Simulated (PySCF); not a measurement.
**Structure elucidation problem**

The spectra below were simulated for a compound C$_{7}$H$_{7}$NO$_{2}$.

1H NMR (400 MHz, computed): δ 7.98 (d, 1H), 7.97 (s, 1H), 7.26 (m, 1H), 7.23 (m, 1H), 2.44 (s, 3H).

13C{1H} NMR (computed): δ 141.1, 132.6, 128.1, 121.9, 118.0, 115.2, 23.3.

Level of theory: PBE0-D3(BJ)/def2-SVP geometry, GIAO KT3/pcSseg-1 shieldings, in PySCF 2.14 (non-relativistic Hamiltonian, averaged over atoms made equivalent by symmetry, fast rotation or ring inversion, isolated molecule, single conformer).

δ = σ(ref) − σ, references computed at the same level: 1H (σ = 31.32 ppm), 13C (σ = 182.31 ppm) against TMS.

Q: What is the structure?

A: 
1. Rings plus π bonds: 5 (1 ring in the answer).
2. 7 carbon signals for 7 carbons: no two carbons are equivalent.
3. Carbon types of the structure: 2 × C, 4 × CH, 1 × CH3, which accounts for all hydrogens.
4. δC 141.1: aromatic carbon bearing nitrogen; σ withdrawal by the attached heteroatom moves it downfield of the ring CH carbons.
5. δC 132.6: substituted aromatic carbon.
6. δC 128.1, 121.9, 118.0, 115.2: aromatic CH.
7. δC 23.3: methyl carbon on an aromatic ring; aliphatic region, no heteroatom directly attached.
8. δH 7.98, 7.97, 7.26, 7.23: hydrogen on an aromatic CH; ring-current deshielding.
9. δH 2.44: hydrogen on a methyl carbon on an aromatic ring; benzylic-type position, deshielded by the ring.

The compound is 3-nitrotoluene.

The data come from this structure; uniqueness wasn't tested.

Shifts are as computed, not scaled to solution data. Of 1211 compounds with measured shifts, 218 miss one by over three times the rms of a fit or turn the order of signals round; such compounds aren't used in these exercises. Multiplicities follow the n + 1 count of equivalent neighbours, as no J values were calculated; m marks all less simple cases, F and P coupling included.

The KT3/pcSseg-1 NMR shielding run behind this (17 atoms in its input) took 40 s of wall time on one thread of Arm Neoverse V2, with a peak memory of 1.2 GiB. The host was shared with other jobs.
